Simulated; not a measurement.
Cost and result for the atomization energy of C₂H₃BrFN, SMILES `N=C(Br)CF` (8 atoms, 7 bonds).

Cartesian coordinates in Å:
```
N -1.517 0.175 -0.381
C -0.458 -0.118 0.204
Br -0.357 -1.092 1.863
C 0.885 0.217 -0.377
F 1.743 0.705 0.571
H -2.356 -0.165 0.083
H 1.322 -0.690 -0.808
H 0.738 0.969 -1.155
```

The species carries charge 0 and has multiplicity 1. Correlated methods include outer-core shells of Br, which these sets cover unevenly. Scalar relativity is left out up to krypton. Geometry: relaxed with PBE0-D4/def2-TZVP. It is one conformer, not always the lowest. Program: an electronic-structure code. All runs use 4 threads of an AMD EPYC 7R13 on a shared host. Times are those of one run each, without the atoms' runs, and a repeat can differ threefold. Electronic energies, without spin–orbit coupling; frozen cores. CCSD(T)/CBS adds CCSD(T) − MP2 in def2-TZVPP to the MP2 limit, and its time is that of the two runs behind it. T1 = 0.011. With those shells the extrapolation isn't a true limit. B3LYP takes the VWN-RPA correlation (the form of Gaussian; ORCA's B3LYP/G). HSE06 is the plane-wave form, built on full-range PBE exchange.

CCSD(T)/CBS is a level of theory with its own doubt, some kJ/mol a heavy atom from the limit and from the frozen cores, so smaller differences don't rank the functionals.

```
                             level  functions  wall time  atomization (kcal/mol)  difference from CCSD(T)/CBS  per bond
   PBE-D4/def2-TZVPP (with forces)        214      1.5 s                   750.8                         34.6       4.9
                PBE0-D4/def2-TZVPP        214      1.9 s                   724.3                          8.1       1.2
               HSE06-D4/def2-TZVPP        214        2 s                   725.2                          9.0       1.3
 B3LYP-D4/def2-TZVPP (with forces)        214      2.8 s                   717.9                          1.7       0.2
r2SCAN-D4/def2-TZVPP (with forces)        214      2.8 s                   720.3                          4.1       0.6
             r2SCANh-D4/def2-TZVPP        214      3.3 s                   711.9                         -4.3      -0.6
                 B2PLYP/def2-TZVPP        214      3.5 s                   709.7                         -6.5      -0.9
                ωB97X-V/def2-TZVPP        214        4 s                   718.0                          1.8       0.3
                  CCSD(T)/def2-SVP        103      4.7 s                   673.3                        -42.9      -6.1
  ωB97M-V/def2-TZVPP (with forces)        214      6.5 s                   718.3                          2.1       0.3
                    MP2/def2-QZVPP        407       14 s                   729.0                         12.8       1.8
                CCSD(T)/def2-TZVPP        214       89 s                   693.6                        -22.6      -3.2
                 CCSD(T)/CBS(def2)          –      100 s                   716.2                          0.0       0.0
```

From BLYP to BHLYP (50 % exact exchange), in def2-TZVPP and without D4, the atomization energy moves by −40.1 kcal/mol: exact exchange takes away binding that semilocal exchange gives to molecules. Leaving LDA and LC-ωPBE aside and taking each functional with its dispersion term where it has one, the values, not all of them listed here, spread over 68.7 kcal/mol, from BHLYP-D4 to PBE-D4. LDA lies +106.4 kcal/mol from PBE without D4, its usual overbinding. In def2-TZVPP, CCSD(T) changes the Hartree–Fock value by +216.6 kcal/mol (the triples alone add +16.7 kcal/mol) and MP2 changes it by +238.7 kcal/mol; breaking electron pairs costs correlation energy, which Hartree–Fock lacks.
